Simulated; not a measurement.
Si V, 10 electrons, occupied as [Ne].

Calculated with a radial shooting solver on a logarithmic mesh with Libxc functionals: scalar-relativistic Kohn-Sham, PBEsol, spin-polarised, spherical densities, finite nucleus; Fermi nuclear charge, rms radius 3.1224 fm.

Energy parts (hartree):
total: -285.53613
kinetic: 286.26449
electron-nucleus: -662.29398
Hartree: 109.43481
exchange-correlation: -18.94145

Orbitals (lengths in bohr, moments of r in powers of bohr):
1s: occ. 2; eigenvalue (hartree) -67.52091; <r^4> 0.0007235; <r> 0.1114
2s: occ. 2; eigenvalue (hartree) -7.05393; <r^4> 0.2649; <r> 0.5649
2p: occ. 6; eigenvalue (hartree) -5.45165; <r^4> 0.2736; <r> 0.5313

The highest occupied level is 2p at -148.35 eV. For comparison, the ionisation energy in NIST's Atomic Spectra Database is 166.77 eV (measured). In exact Kohn-Sham theory the highest level is minus the ionisation energy, but local and semilocal functionals leave it too shallow, through self-interaction and a potential that decays too fast; potentials with the right tail come closer. The electron density at the nucleus is 1898 e/bohr^3 (large components only).

Run time: the calculation behind this took 0.11 s of wall time on one thread (processor not recorded).
